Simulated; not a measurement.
Reaction (redistribution): `[OH][Ga]([OH])[Cl]` + `N#[C][GaH][F]` → `[OH][Ga]([OH])[F]` + `N#[C][GaH][Cl]`

Program: an electronic-structure code. Geometries: PBE0-D4/def2-TZVP. ΔE: electronic, gas phase. CCSD(T)/CBS is the MP2 limit (def2-TZVPP, def2-QZVPP) plus CCSD(T) − MP2 in def2-TZVPP, frozen cores. Functionals use def2-TZVPP. For Ga outer-core shells are correlated without core-valence functions, which leaves a few kJ/mol of doubt a bond. Scalar relativity is left out up to krypton. Each species was taken in one conformer, which may not be the lowest.

Task: Is it downhill or uphill in electronic energy at CCSD(T)/CBS, and by how much? (An estimate is asked.)

Result: The calculation gave: Uphill: ΔE = +3.2 kJ/mol.

Task: What do these levels give: r2SCAN0-D4, revPBE, MP2/def2-SVP, CCSD(T)/def2-TZVPP, SCS-MP2/def2-QZVPP, HF/CBS(def2)? (Estimate.)

Result: The calculation gave: r2SCAN0-D4 3.5, revPBE 4.0, MP2/def2-SVP 2.1, CCSD(T)/def2-TZVPP 2.7, SCS-MP2/def2-QZVPP 2.6, HF/CBS(def2) 2.4 kJ/mol.

Largest T1 diagnostic among the species: 0.015.

Leaving LDA and LC-ωPBE aside and taking each functional with its dispersion term where it has one, the values, not all of them listed here, spread over 2.4 kJ/mol, from PBE-QIDH to BLYP-D4.

Wall-clock times of runs on species here (5 to 6 atoms): BLYP-D4/def2-TZVPP single point (4 runs), 1.2 to 15 s each; CCSD(T)/def2-SVP single point (4 runs), 2.2 to 6.5 s each; MP2/def2-QZVPP single point (3 runs), 9.5 to 21 s each; PBE0-D4/def2-TZVP vibrational analysis (4 runs), 45 s to 1.8 min each. They ran on 2 threads (processor not recorded). The program was a development build.
